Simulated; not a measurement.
`BCN(B)C` + H₂O → `BO` + `BN(C)C`  (formal hydrolysis of a B–C bond)

Gas-phase electronic energies from the program, PBE0-D4/def2-TZVP geometries. CBS: MP2 limit from def2 TZ/QZ plus the TZ coupled-cluster correction, frozen cores. This one scheme is used for every species. DFT in def2-TZVPP. One conformer a species, not always the lowest.

```json
{"species": "`BCN(B)C`", "r2SCAN-D4 energy (Eh)": "-186.01514"}
{"species": "H₂O", "r2SCAN-D4 energy (Eh)": "-76.42324"}
{"species": "`BO`", "r2SCAN-D4 energy (Eh)": "-101.89121"}
{"species": "`BN(C)C`", "r2SCAN-D4 energy (Eh)": "-160.60473"}
```

(1) Work out ΔE.

Largest T1 diagnostic among the species: 0.014.

Results:

(1) ΔE = (-101.89121) + (-160.60473) − (-186.01514) − (-76.42324) = -0.05756 Eh = -36.1 kcal/mol. CCSD(T)/CBS gives -34.8 kcal/mol.

In def2-TZVPP, CCSD(T) changes the Hartree–Fock value by +2.5 kcal/mol (the triples alone add +0.1 kcal/mol) and MP2 changes it by +2.6 kcal/mol. The D4 term adds +1.4 kcal/mol with B3LYP and +0.8 kcal/mol with PBE0; it sums over pairs of atoms, weighted by their polarisabilities, and B3LYP, whose exchange is more repulsive, gets the larger term.

B3LYP here is the variant with VWN-RPA as its local correlation; programs differ in this.

Wall-clock times of runs on species here (3 to 14 atoms): PBE0-D4/def2-TZVPP single point (4 runs), 0.2 to 6 s each; CCSD(T)/def2-TZVPP single point (4 runs), 0.3 s to 3.8 min each. They ran on 2 to 4 threads of Arm Neoverse V2 (where recorded). Some hosts were shared, so the times are rough. The program was a development build.
